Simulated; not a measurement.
Ideal-gas functions of C$_{2}$H$_{3}$Cl$_{2}$FSi, SMILES `C=C[Si](F)(Cl)Cl` at 298.15 K and 1 bar, from a frequency run at PBE0-D4/def2-TZVP.

Molar mass 145.04 g/mol, point group Cs (symmetry number 1), electronic degeneracy 1, moments of inertia 265.191, 307.079, 427.047 u Å². Harmonic wavenumbers (cm⁻¹, unscaled): 70, 150, 158, 180, 267, 268, 363, 524, 525, 635, 739, 923, 1022, 1023, 1038, 1292, 1445, 1672, 3144, 3165, 3232.

Use S(trans) = R[1.5 ln M + 2.5 ln T − 1.1517]; rotational temperatures θ = 24.2544 K / I; S(rot) = R[ln(√π/σ · √(T³/θAθBθC)) + 1.5]; for each mode x = 1.438777 ν̃/T, S = R[x/(eˣ − 1) − ln(1 − e⁻ˣ)] and H = RT x/(eˣ − 1); 1 cm⁻¹ = 0.0119627 kJ/mol; R = 8.31446 J/(mol·K).

Problem. By hand: the entropy, in J/(mol·K).

Solution. Translation 170.9. Rotation: θ = 0.0915, 0.079, 0.0568 K, giving 120.7. Vibration, mode by mode: 17.38, 11.18, 10.77, 9.74, 6.76, 6.73, 4.64, 2.51, 2.50, 1.65, 1.10, 0.53, 0.36, 0.36, 0.34, 0.12, 0.06, 0.02, 0.00, 0.00, 0.00, in all 76.8. Electronic 0.0. Sum 368.4 J/(mol·K).

Problem. By hand: H − E and G − E in kJ/mol, counted from the electronic energy.

Solution. Zero-point energy ½ × 21835 × 0.0119627 = 130.6; thermal vibration 12.5; translation, rotation and pV give 4 RT = 9.9. H − E = 153.0 kJ/mol, and G − E = 153.0 − 298.15 × 368.4/1000 = 43.2 kJ/mol.

Vibration gives 21 % of the entropy, 17.4 J/(mol·K) of it from the mode under 150 cm⁻¹: soft modes count most, and the harmonic formula is weakest for them. The sum counts one conformer and one mirror image; others add a mixing term.

Wall times of runs on this molecule (9 atoms): PBE0-D4/def2-TZVP relaxation, 25 s; PBE0-D4/def2-TZVP vibrational analysis, 2 min. They ran on 4 threads of Intel Xeon 6975P-C. The hosts were shared, so the times are rough. The program was a development build.
